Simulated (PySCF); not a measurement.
**NMR parameters of mer-W(CS)3(CO)3**

mer-W(CS)3(CO)3, C6O3S3W, point group C2v.

Geometry:
| atom | x (Å) | y (Å) | z (Å) |
| --- | --- | --- | --- |
| W1 | -0.035 | -0.004 | 0.001 |
| C2 | -0.058 | -0.013 | 2.053 |
| S3 | -0.059 | -0.019 | 3.600 |
| C4 | -0.014 | 0.008 | -2.052 |
| S5 | 0.024 | 0.021 | -3.599 |
| C6 | 1.991 | -0.002 | 0.022 |
| S7 | 3.538 | 0.000 | 0.045 |
| C8 | -2.149 | -0.010 | -0.020 |
| O9 | -3.288 | -0.014 | -0.033 |
| C10 | -0.008 | 2.077 | 0.010 |
| O11 | 0.029 | 3.216 | 0.015 |
| C12 | 0.005 | -2.086 | -0.008 |
| O13 | 0.053 | -3.225 | -0.011 |

GIAO calculations in PySCF 2.14 on the PBE0-D3(BJ)/def2-SVP structure: isolated species, scalar relativity only through the core potential, equivalent atoms averaged; basis pcSseg-1 (def2-TZVP on W).

Q: Give the isotropic shieldings (ppm) with B3LYP, PBE0.

A: 
```csv
atoms,environment,B3LYP,PBE0
S3/S5,sulfur bonded to C,96,103
S7,sulfur bonded to C,129,138
O9,oxygen bonded to C,-91.2,-90.7
O11/O13,oxygen bonded to C,-86.6,-85.2
C2/C4,"carbon bonded to S, W",-162.7,-155.7
C6,"carbon bonded to S, W",-158.7,-151.1
C10/C12,"carbon bonded to O, W",-33.5,-28.5
C8,"carbon bonded to O, W",-32.8,-28.3
HOMO–LUMO gap (eV),–,3.44,3.76
```

Q: And the chemical shifts, against references computed in the same way?

A: 
```tsv
atoms	nucleus, reference	B3LYP	PBE0
S3/S5	33S, CS2	389	393
S7	33S, CS2	356	358
O9	17O, H2O	425.2	425.2
O11/O13	17O, H2O	420.7	419.8
C2/C4	13C, TMS	341.9	340.2
C6	13C, TMS	337.9	335.5
C10/C12	13C, TMS	212.7	212.9
C8	13C, TMS	212.0	212.7
```

Q: Which part of the shielding of S3/S5 depends on the functional?

A: Diamagnetic: B3LYP 1058, PBE0 1058 ppm; paramagnetic: B3LYP -962, PBE0 -955 ppm. The diamagnetic part, set mainly by inner electrons, hardly moves; the paramagnetic part goes with low-lying magnetically allowed excitations and carries the spread.

W is described by an effective core potential, so it has no shielding of its own here; spin–orbit effects on the atoms bonded to it, which can be large, are absent, and the values of these neighbours are rough. Unscaled 17O shifts of doubly bonded oxygen tend to come out too high, by tens of ppm or more. Experimental scales use liquid or dissolved standards, which lie at an offset from isolated H2O (liquid H2O: subtract about 36 ppm).

Wall times with 13 atoms in the input: B3LYP/pcSseg-1 W:def2-TZVP NMR shielding, 79 s; PBE0/pcSseg-1 W:def2-TZVP NMR shielding, 2.4 min. They ran on one thread of Arm Neoverse V1. Each time covers all that its run computed. The hosts were shared with other jobs, which can slow a run.
